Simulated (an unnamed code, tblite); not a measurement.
Spin states of FeCpCl(CO)(PF3) (C6H5ClF3FeOP), formally d⁶, each relaxed with r2SCAN-D4/def2-SVP in the unnamed code. Electronic energies in the gas phase.

The 6-31G sets use Cartesian d functions. The xTB rows come from tblite. B3LYP takes the VWN-RPA correlation. Correlated methods freeze 25 core orbitals; core or outer-core shells of Fe are correlated, in sets that lack core-valence functions.

Singlet geometry:

Cartesian coordinates in Å:
```
Fe -0.3166 -0.0894 -0.3695
C 1.2582 0.0496 1.0078
C 0.8245 1.3549 0.6049
C 1.0184 1.4446 -0.8122
C 1.5360 0.2039 -1.2804
C 1.6854 -0.6609 -0.1478
H 1.2488 -0.3376 2.0282
H 0.4411 2.1382 1.2581
H 0.7759 2.3083 -1.4326
H 1.7285 -0.0653 -2.3181
H 1.9958 -1.7045 -0.1808
Cl -0.8082 -1.9856 -1.5520
C -1.6244 0.7722 -1.1491
O -2.4581 1.3714 -1.6708
P -1.5067 -0.9615 1.0721
F -1.0786 -2.3630 1.6821
F -3.0324 -1.2740 0.7942
F -1.6875 -0.2013 2.4657
```

Triplet geometry:

Cartesian coordinates in Å:
```
Fe 0.440 -0.079 -0.558
C -0.974 -0.268 1.196
C 0.126 -1.153 1.286
C 0.057 -2.064 0.158
C -1.073 -1.713 -0.615
C -1.662 -0.557 -0.023
H -1.212 0.538 1.892
H 0.862 -1.194 2.090
H 0.739 -2.894 -0.028
H -1.365 -2.156 -1.567
H -2.507 0.003 -0.427
Cl 0.028 0.812 -2.588
C 2.195 -0.162 -0.708
O 3.340 -0.239 -0.811
P 0.372 2.218 0.040
F -1.100 2.789 -0.184
F 1.184 3.369 -0.700
F 0.549 2.751 1.546
```

Only these spin states were relaxed. A quintet, which d6 allows, wasn't run and may lie lower.

Second-order perturbation terms are unreliable where d shells bring near-degenerate states, and here MP2/def2-SVP lies more than 0.4 eV from the median of the functionals without such a term.

(1) Estimate which spin state lies lowest at each of these levels, and by how much: GFN1-xTB; GFN2-xTB; HF/6-31G; HF/def2-SVP; PBE-D4/def2-SVP; B3LYP-D4/6-31G; PBE0-D4/def2-SVP; MP2/def2-SVP.

Answers

(1) 
| level | triplet − singlet (kcal/mol) | lowest of these | remarks |
| --- | --- | --- | --- |
| GFN1-xTB | 25.9 | singlet | – |
| GFN2-xTB | 29.6 | singlet | – |
| HF/6-31G | -45.1 | triplet | restricted singlet, untested (singlet) |
| HF/def2-SVP | -33.6 | triplet | restricted singlet, untested (singlet) |
| PBE-D4/def2-SVP | 25.9 | singlet | restricted singlet, untested (singlet) |
| B3LYP-D4/6-31G | 2.4 | singlet | restricted singlet, untested (singlet) |
| PBE0-D4/def2-SVP | 15.0 | singlet | restricted singlet, untested (singlet) |
| MP2/def2-SVP | 30.8 | singlet | restricted singlet, untested (singlet) |

The xTB methods have no spin-polarisation term.

Run times (inputs of 18 atoms), wall time on AMD EPYC, for example: PBE-D4/def2-SVP single point in the unnamed code (2 runs), 13 to 22 s each on 6 threads; B3LYP-D4/6-31G single point in the unnamed code (2 runs), 16 to 38 s each on 6 threads; PBE0-D4/def2-SVP single point in the unnamed code (2 runs), 23 to 55 s each on 6 threads; MP2/def2-SVP single point in the unnamed code (2 runs), 29 to 82 s each on 6 threads; r2SCAN-D4/def2-SVP relaxation in the unnamed code (2 runs), 89 s to 7.6 min each on 6 threads. The times give a sense of scale, and aren't a controlled comparison. The hosts were shared with other jobs. The unnamed code was a development build.
